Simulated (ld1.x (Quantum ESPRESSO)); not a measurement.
Building the RRKJ potential for plutonium (Pu) (revPBE, scalar-relativistic).

Input for ld1.x (Quantum ESPRESSO) 7.5:

```
&input
   title='Pu', zed=94., rel=1, dft='REVPBE', iswitch=3,
   config='[Rn] 5f6 6d0 7s2 7p0',
   nld=4, rlderiv=3.60, eminld=-6.0, emaxld=5.0, deld=0.02
 /
 &inputp
   pseudotype=2, tm=.false., lloc=3,
   nlcc=.false.,
   file_pseudopw='Pu.UPF', file_wfcaegen='ae.wfc', file_wfcncgen='nc.wfc', file_beta='beta', file_chi='chi'
 /
4
6S  1  0   2.00   0.00  1.65  1.65  0.0
6P  2  1   6.00   0.00  2.05  2.05  0.0
6D  3  2   0.00   0.00  3.30  3.30  0.0
5F  4  3   6.00   0.00  1.05  1.05  0.0
 &test
   configts(1)='5f6 6s2 6p6 6d0 7s2 7p0'
 /
```

Command:

```bash
ld1.x < Pu.in > Pu.out
```

Resulting log (shortened: banner, matrices, multipoles, cross overlaps and the repeated all-electron block are left out):

```
[... start of the log left out ...]
     s(2S/2S) =  1.000000  <r> =   0.0554  <r2> =    0.0037  r(max) =   0.0465
     s(2P/2P) =  1.000000  <r> =   0.0520  <r2> =    0.0033  r(max) =   0.0400
     s(3S/3S) =  1.000000  <r> =   0.1430  <r2> =    0.0234  r(max) =   0.1329
     s(3P/3P) =  1.000000  <r> =   0.1479  <r2> =    0.0254  r(max) =   0.1362
     s(4S/4S) =  1.000000  <r> =   0.3091  <r2> =    0.1077  r(max) =   0.2957
     s(4P/4P) =  1.000000  <r> =   0.3340  <r2> =    0.1266  r(max) =   0.3148
     s(3D/3D) =  1.000000  <r> =   0.1347  <r2> =    0.0212  r(max) =   0.1115
     s(5S/5S) =  1.000000  <r> =   0.6390  <r2> =    0.4563  r(max) =   0.6106
     s(5P/5P) =  1.000000  <r> =   0.7210  <r2> =    0.5832  r(max) =   0.6748
     s(4D/4D) =  1.000000  <r> =   0.3462  <r2> =    0.1378  r(max) =   0.3188
     s(6S/6S) =  1.000000  <r> =   1.4163  <r2> =    2.2426  r(max) =   1.2927
     s(5D/5D) =  1.000000  <r> =   0.8433  <r2> =    0.8077  r(max) =   0.7647
     s(4F/4F) =  1.000000  <r> =   0.3404  <r2> =    0.1354  r(max) =   0.2744
     s(6P/6P) =  1.000000  <r> =   1.7768  <r2> =    3.5644  r(max) =   1.5593
     s(5F/5F) =  1.000000  <r> =   1.4401  <r2> =    2.7208  r(max) =   0.9942
     s(6D/6D) =  1.000000  <r> =   3.7358  <r2> =   17.5333  r(max) =   2.4762
     s(7S/7S) =  1.000000  <r> =   4.1457  <r2> =   19.5481  r(max) =   3.5138
     s(7P/7P) =  1.000000  <r> =   6.5830  <r2> =   50.2265  r(max) =   5.1769

     ------------------------ End of All-electron run ------------------------

     --------------------- Generating NC pseudopotential ---------------------

      Generating local pot.: lloc=3, matching radius rcloc =   1.0500
     Message from routine compute phi:
     negative determinant

      ld=  -0.959936 f2ae  0.512503 faenor  0.730601
           0        1294        1293   100.15362105061992

 %%%%%%%%%%%%%%%%%%%%%%%%%%%%%%%%%%%%%%%%%%%%%%%%%%%%%%%%%%%%%%%%%%%%%%%%%%%%%%
     Error in routine compute_chi (1):
     n is too large
 %%%%%%%%%%%%%%%%%%%%%%%%%%%%%%%%%%%%%%%%%%%%%%%%%%%%%%%%%%%%%%%%%%%%%%%%%%%%%%

     stopping ...
```

The run stopped because the Bessel-function wave could not be built (negative determinant in compute_phi), and the routine for χ then failed on it.

The run took about 0.35 s on one core of a shared server CPU.
